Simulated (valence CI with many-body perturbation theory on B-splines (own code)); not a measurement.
Lr LXXIII: electric-dipole lines

Calculated by configuration interaction combined with many-body perturbation theory (CI+MBPT): three valence electrons over a frozen Dirac-Fock core [Ar] 3d10, a basis of 11 s, 11 p, 10 d, 8 f, 5 g, 2 h functions for each j, with the one-electron correlation potential Σ1, the two-electron term Σ2, the three-electron term Σ3, Breit, model QED; selected CI, second order for the rest, scaled by the run's own slope (own B-spline code, finite nucleus).

No measured spectrum was set against this ion. As an estimate, large intervals hold to a few tenths of a per cent, small ones and those within an open d or f shell to about a per cent.

Lines 1 to 50 of 576 in falling wavelength, among levels below 19995 × 10³ cm⁻¹, chosen from the strongest by gf and those to the six lowest levels. Wavelengths and rates use the calculated energies. Electric multipoles are in the length gauge with retardation, E1 and E2 with the static RPA response of the core. Weak lines are less certain than strong ones. Lines between different terms over intervals too small for the method are left out, as are lines whose strength nearly cancels. Where a level lies close to another of its J and parity, the split of strength between their lines is uncertain. The highest levels of a list are the least certain.

Levels are named by their leading jj configuration (3d3/2^4 stands for four electrons in 3d with j = 3/2), which in mixed levels can hold well under half, so a name can repeat and another be missing. Letters in brackets count levels of one name in rising energy.

```csv
λ vac (Å),Upper,Lower,A (s⁻¹),log gf,Branch %
77.76,(4s 4p1/2 4p3/2) J=3/2 [a],(4s^2 4p3/2) J=3/2,7.13e+09,-1.59,5.1
74.21,(4p1/2 4d3/2 4f5/2) J=9/2,(4s 4d3/2 4f5/2) J=7/2 [a],4.89e+10,-0.39,25.6
73.40,(4p1/2 4p3/2 4d5/2) J=7/2 [b],(4s 4p3/2 4d5/2) J=5/2 [b],3.55e+10,-0.64,0.4
73.22,(4p1/2 4p3/2 4f7/2) J=11/2,(4s 4p3/2 4f7/2) J=9/2 [b],4.60e+10,-0.35,0.7
72.50,(4p1/2 4d3/2 4f7/2) J=9/2,(4s 4d3/2 4f7/2) J=9/2 [a],2.76e+10,-0.66,4.2
72.43,(4p1/2 4d3/2 4f7/2) J=9/2,(4s 4d3/2 4f7/2) J=7/2 [a],2.81e+10,-0.66,4.3
72.35,(4s 4p1/2 4f5/2) J=7/2,(4s^2 4f5/2) J=5/2,5.35e+10,-0.47,5.3
72.30,(4p1/2 4d5/2^2) J=9/2,(4s 4d5/2^2) J=7/2,4.52e+10,-0.45,1.6
72.16,(4p1/2 4p3/2 4f7/2) J=9/2 [b],(4s 4p3/2 4f7/2) J=7/2 [b],3.80e+10,-0.53,0.6
71.84,(4s 4p1/2 4d5/2) J=7/2,(4s^2 4d5/2) J=5/2,4.91e+10,-0.52,4.0
71.34,(4s 4p1/2 4p3/2) J=5/2,(4s^2 4p3/2) J=3/2,4.32e+10,-0.70,99.6
71.16,(4s 4p1/2 4f7/2) J=9/2,(4s^2 4f7/2) J=7/2,6.56e+10,-0.30,13.1
69.61,(4s 4p1/2 4f7/2) J=7/2 [b],(4s^2 4f7/2) J=7/2,5.08e+10,-0.53,8.6
69.29,(4s 4p1/2 4f5/2) J=5/2 [b],(4s^2 4f5/2) J=5/2,4.98e+10,-0.67,4.7
68.64,(4s 4p1/2 4f7/2) J=5/2,(4s^2 4f7/2) J=7/2,6.18e+10,-0.58,8.1
68.19,(4p1/2^2 4p3/2) J=3/2,(4s 4p1/2 4p3/2) J=3/2 [b],4.63e+10,-0.89,0.8
68.16,(4p1/2 4p3/2 4d3/2) J=7/2,(4s 4p3/2 4d3/2) J=7/2,4.10e+10,-0.64,0.4
67.78,(4s 4p1/2^2) J=1/2,(4s^2 4p1/2) J=1/2,1.01e+11,-0.86,100.0
67.10,(4p1/2 4p3/2 4f5/2) J=9/2,(4s 4d3/2 4d5/2) J=9/2,3.95e+10,-0.57,0.6
66.82,(4p1/2 4d5/2^2) J=3/2,(4s 4d5/2^2) J=5/2,8.30e+10,-0.65,2.8
66.55,(4p1/2^2 4d5/2) J=5/2,(4s 4p1/2 4d5/2) J=5/2 [b],6.19e+10,-0.61,4.3
66.31,(4p1/2 4p3/2 4f7/2) J=7/2 [b],(4s 4p3/2 4f7/2) J=5/2 [a],5.51e+10,-0.54,0.8
66.29,(4p1/2 4d3/2^2) J=3/2,(4s 4d3/2^2) J=5/2,8.31e+10,-0.66,0.3
65.87,(4p1/2^2 4f7/2) J=7/2,(4s 4p1/2 4f7/2) J=5/2,8.79e+10,-0.34,11.7
65.55,(4p1/2 4d5/2^2) J=7/2,(4s 4d5/2^2) J=9/2,8.64e+10,-0.35,2.5
65.17,(4p1/2 4p3/2 4f7/2) J=5/2 [b],(4s 4p3/2 4f7/2) J=3/2,8.39e+10,-0.49,0.9
65.16,(4p1/2 4d3/2 4f5/2) J=5/2 [b],(4s 4d3/2 4f5/2) J=7/2 [b],8.02e+10,-0.51,0.5
65.09,(4p1/2 4d5/2^2) J=9/2,(4s 4d5/2^2) J=9/2,4.71e+10,-0.52,1.6
65.00,(4p1/2^2 4f7/2) J=7/2,(4s 4p1/2 4f7/2) J=7/2 [b],8.72e+10,-0.35,11.6
64.97,(4p1/2 4p3/2 4d5/2) J=3/2 [a],(4s 4p3/2 4d5/2) J=5/2 [a],9.03e+10,-0.64,1.0
64.64,(4s 4p1/2 4p3/2) J=3/2 [b],(4s^2 4p3/2) J=3/2,6.65e+10,-0.78,0.8
64.08,(4p1/2 4p3/2 4f7/2) J=7/2 [a],(4s 4p3/2 4f7/2) J=9/2 [a],8.46e+10,-0.38,0.8
64.07,(4p1/2 4d3/2 4f5/2) J=7/2 [b],(4s 4d3/2 4f5/2) J=9/2,8.10e+10,-0.40,0.5
63.82,(4p1/2^2 4f5/2) J=5/2,(4s 4p1/2 4f5/2) J=7/2,8.94e+10,-0.48,1.6
63.71,(4p1/2^2 4f7/2) J=7/2,(4s 4p1/2 4f7/2) J=9/2,1.26e+11,-0.21,16.8
63.69,(4s 4p1/2 4p3/2) J=1/2,(4s^2 4p3/2) J=3/2,7.41e+10,-1.05,0.5
63.53,(4p1/2 4p3/2 4f7/2) J=9/2 [b],(4s 4p3/2 4f7/2) J=9/2 [a],5.10e+10,-0.51,0.8
63.51,(4p1/2^2 4d3/2) J=3/2,(4s 4p1/2 4d3/2) J=5/2,1.43e+11,-0.46,41.1
63.39,(4p1/2^2 4d5/2) J=5/2,(4s 4p1/2 4d5/2) J=7/2,1.27e+11,-0.34,8.9
63.37,(4p1/2 4d3/2 4d5/2) J=7/2 [b],(4s 4p3/2 4f5/2) J=9/2,8.60e+10,-0.38,0.7
63.31,(4p1/2 4p3/2 4f7/2) J=9/2 [a],(4s 4p3/2 4f7/2) J=11/2,1.01e+11,-0.22,1.1
63.24,(4p1/2 4p3/2 4f5/2) J=7/2 [b],(4s 4d3/2 4d5/2) J=9/2,9.85e+10,-0.33,0.8
62.50,(4p1/2 4p3/2 4d5/2) J=7/2 [a],(4s 4p3/2 4d5/2) J=9/2,1.05e+11,-0.31,1.1
62.25,(4p1/2 4p3/2 4d5/2) J=5/2 [b],(4s 4p3/2 4d5/2) J=7/2 [a],6.41e+10,-0.65,0.6
62.13,(4p1/2 4p3/2^2) J=3/2,(4s 4p3/2^2) J=5/2,1.11e+11,-0.59,0.6
62.09,(4p1/2 4p3/2 4f7/2) J=11/2,(4s 4p3/2 4f7/2) J=11/2,6.50e+10,-0.35,1.0
62.04,(4p1/2^2 4p3/2) J=3/2,(4s 4p1/2 4p3/2) J=5/2,1.49e+11,-0.46,2.7
61.60,(4p1/2 4p3/2^2) J=5/2,(4s 4p3/2^2) J=5/2,6.99e+10,-0.62,0.6
60.97,(4p1/2 4p3/2 4d5/2) J=9/2,(4s 4p3/2 4d5/2) J=9/2,6.71e+10,-0.43,1.1
60.88,(4p1/2 4p3/2 4d3/2) J=5/2 [b],(4s 4p3/2 4d3/2) J=7/2,1.14e+11,-0.42,0.5
```

Q: How does gf follow from A for the line at 63.31 Å?

A: gf = 1.4992 × (2J+1)_upper × A / σ², with σ = 1579581 cm⁻¹ and 2J+1 = 10: gf = 0.606.

Time and hardware: the calculation behind this took 72 s of wall time on one thread of Intel Xeon 6975P-C (Granite Rapids). The host was shared with other jobs, which can slow a run.
